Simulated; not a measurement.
Compare A (`N[SiH](F)OCF`) with its isomer B (`N[SiH2]C(O)(F)F`).

Program: an electronic-structure code. Geometries: PBE0-D4/def2-TZVP. ΔE: electronic, gas phase. CBS: MP2 limit from def2 TZ/QZ plus the TZ coupled-cluster correction, frozen cores. DFT in def2-TZVPP. B3LYP here is the variant with VWN-RPA as its local correlation; programs differ in this. One conformer a species, not always the lowest.

(1) Which is lower in electronic energy at CCSD(T)/CBS, and by how much? (Estimate.)

(2) Give E(B) − E(A) in kJ/mol with ωB97M-V, PBE0-D4, B2PLYP, MP2/def2-TZVPP, PBE-D4, r2SCAN-D4, B3LYP. (Estimate.)

Largest T1 diagnostic: 0.012.

## Answers

(1) The program gave: A, by 311.0 kJ/mol.

(2) Computed: ωB97M-V 297.7, PBE0-D4 288.6, B2PLYP 309.6, MP2/def2-TZVPP 317.9, PBE-D4 275.4, r2SCAN-D4 296.6, B3LYP 302.3. None reverses the order clearly.

From PBE to PBE0 (25 % exact exchange), in def2-TZVPP and without D4, E(B) − E(A) moves by +13.1 kJ/mol. In def2-TZVPP, CCSD(T) changes the Hartree–Fock value by −19.5 kJ/mol (the triples alone add −4.8 kJ/mol) and MP2 changes it by −8.4 kJ/mol.

Wall-clock times of runs on species here (11 atoms): PBE-D4/def2-TZVPP single point (2 runs), 2.6 to 2.7 s each; CCSD(T)/def2-TZVPP single point (2 runs), 5.3 to 5.4 min each. They ran on 4 threads of Arm Neoverse V2. The hosts were shared, so the times are rough. The program was a development build.
